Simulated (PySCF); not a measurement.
Orbital gap (eV) of eight silicon and germanium compounds: PBE beside PBE0, computed with PySCF for isolated molecules in the bases named; differences from unrounded values. The eight are the first of their class met in an unordered collection, after screening for sound electronic states; none was chosen by its value. Each molecule has one DFT geometry for both levels.

```
molecule                                             basis  PBE0   PBE  difference
-----------------------------------------------  ---------  ----  ----  ----------
1-fluorosilolane (C4H9FSi), SMILES F[SiH]1CCCC1  def2-TZVP  8.76  6.58       -2.18
CH6FNOSi, SMILES N[SiH](OC)F                     def2-TZVP  8.88  6.53       -2.36
C₄H₇FSi, SMILES C=C=C[Si@H](C)F                  def2-TZVP  7.05  4.93       -2.12
CH7FO2Si2, SMILES O[Si](O)(F)C[SiH3]             def2-TZVP  9.10  6.81       -2.28
CH₁₀FNSi₃, SMILES C[Si@H](N[SiH3])[SiH2]F        def2-TZVP  6.55  4.42       -2.13
C₃H₇ClOSi, SMILES O=CCC[SiH2]Cl                  def2-TZVP  6.85  4.11       -2.73
C3H5FSi, SMILES FC=C=C[SiH3]                     def2-TZVP  6.19  3.97       -2.22
CH₇F₂NSi₂, SMILES N[Si@H](F)C[SiH2]F             def2-TZVP  8.21  5.86       -2.35
```

PBE lies below PBE0 in 8 and above it in 0 of the eight; the mean signed difference is -2.30 and the largest -2.73 eV.
